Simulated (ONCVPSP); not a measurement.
How hard is this holmium ONCV potential?

| Item | Value |
| --- | --- |
| Element | holmium |
| Generator | ONCVPSP 4.0.1 |
| Type | optimised norm-conserving Vanderbilt (ONCV) |
| Functional | LDA (Perdew-Zunger) |
| Relativity | scalar-relativistic |
| Frozen core | [Kr] 4d10 |
| Valence charge | 21 |
| Reference configuration | 4f11 5s2 5p6 6s2 |
| Partial waves | 5s+6s: rc 1.95 bohr, ncon 4, nbas 7, qcut 6.5 1/bohr, 2 projectors; 5p: rc 1.60 bohr, ncon 5, nbas 8, qcut 4.8 1/bohr, 1 projector; d scattering state at 0.1 Ha: rc 1.75 bohr, ncon 5, nbas 8, qcut 6.2 1/bohr, 2 projectors, debl 1.2 Ha; 4f: rc 1.35 bohr, ncon 4, nbas 9, qcut 11.6 1/bohr, 2 projectors, debl 3.7 Ha |
| Local potential | polynomial inside 0.90 bohr (lpopt 4, dvloc0 0 Ha) |
| Core correction | none |

In the d channel the program set the typed energies aside and used 0.050, 1.250 Ha.

Q: For each optimised wave give the share of its norm inside rc, the residual kinetic energy above qcut (Ha) and the cutoffs (Ha) for errors of 10, 1, 0.1 and 0.01 mHa per electron.

A:

| wave | norm inside rc | residual KE | 10 mHa | 1 mHa | 0.1 mHa | 0.01 mHa |
| --- | --- | --- | --- | --- | --- | --- |
| 5s | 0.929 | 1.5e-06 | 10.9 | 14.5 | 17.2 | 19.4 |
| 6s | 0.045 | 1.3e-06 | 7.5 | 12.7 | 16.3 | 18.9 |
| 5p | 0.616 | 1.6e-02 | 14.1 | 61.4 | 74.7 | 83.2 |
| d projector 1 | 0.307 | 1.2e-05 | 6.9 | 9.4 | 11.7 | 20.0 |
| d projector 2 | 0.215 | 4.9e-04 | 8.0 | 11.8 | 77.5 | 94.3 |
| 4f | 0.866 | 2.8e-04 | 56.2 | 63.2 | 142.1 | not reached |
| f projector 2 | 0.125 | 1.2e-03 | 58.9 | 70.0 | 212.1 | 247.0 |

The occupied waves need 63 Ha and 142 Ha for 1 and 0.1 mHa. Note: ghosts flagged at negative energy: s at -41.5 eV; GHOST(+) flagged for p at 26.0 eV. A true bound ghost makes a file unfit for plane-wave use. Tests left out (the all-electron energies of this program are off by 10 to 40 meV for near-neutral 4f atoms).

Cost: the ONCVPSP run behind this took 4.5 s (wall time) on one thread (processor not recorded).
